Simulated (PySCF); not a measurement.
Rows and methods have been separated. Pair them.

Ga(NH2Me)F3, CH5F3GaN.
SMILES: `C[NH2]->[Ga]([F])([F])[F]`

The closed-shell ground state was solved 3 times with PySCF (density fitting, gas phase), always in the pcSseg-1 (pcSseg-2 on Ga) basis (173 functions), with these functionals: B3LYP, PBE and PBE0. Geometry: PBE0-D3(BJ)/def2-SVP; no solvent, vibrations or thermal averaging. The calculation is non-relativistic and has no spin–orbit coupling, an omission that weighs most on gallium.

```
row  total energy (Eh)  HOMO (eV)  LUMO (eV)  dipole (D)
  P         -2320.5037      -9.77      -0.73        6.62
  Q         -2319.7900     -10.05      -0.36        6.64
  R         -2319.7535      -8.18      -1.31        6.52
```

Q: Which functional belongs to which row?

A: P = B3LYP, Q = PBE0, R = PBE. By rising HOMO–LUMO gap: PBE (GGA) 6.87 eV; B3LYP (global hybrid, 20 % exact exchange) 9.04 eV; PBE0 (global hybrid, 25 % exact exchange) 9.69 eV. Total energies of different functionals aren't bounds to one another; each is stationary for its own functional.

Wall times with 11 atoms in the input: B3LYP/pcSseg-1 Ga:pcSseg-2 NMR shielding, 24 s; PBE0/pcSseg-1 Ga:pcSseg-2 NMR shielding, 31 s; PBE/pcSseg-1 Ga:pcSseg-2 NMR shielding, 34 s. They ran on one thread of Arm Neoverse V1. Each time covers all that its run computed. The hosts were shared with other jobs.
